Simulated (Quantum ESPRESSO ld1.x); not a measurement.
Task: Successive ionisation energies (eV) of one element, from differences of total energies of ions in their ground configurations, starting at charge 44: 2203.6, 2282.5, 2362.3, 2443.3, 2525.2, 2608.1, 2691.9, 2776.8, 3221.6, 3300.8, 3380.7, 3461.1, 3542.1, 3623.6, 3705.7, 3788.3, 3871.3, 3954.9, 4445.1, 4528.3, 4611.6, 4695.1. Method: scalar-relativistic Kohn-Sham, revPBE, spin-unpolarised, spherical densities, point nucleus; computed with ld1.x of Quantum ESPRESSO 7.5. Which element is it?

Result: Californium (Z = 98). The first species listed is Cf44+ in [Kr] 4d10 4f8, the last Cf65+ in [Ar] 3d10 4s2 4p3.

Cost: 23 timed runs behind this took 0.67 to 1 s of wall time each (median 0.78 s), on one thread of Intel Xeon at 2.6 GHz. The hosts were shared, so the times are rough.
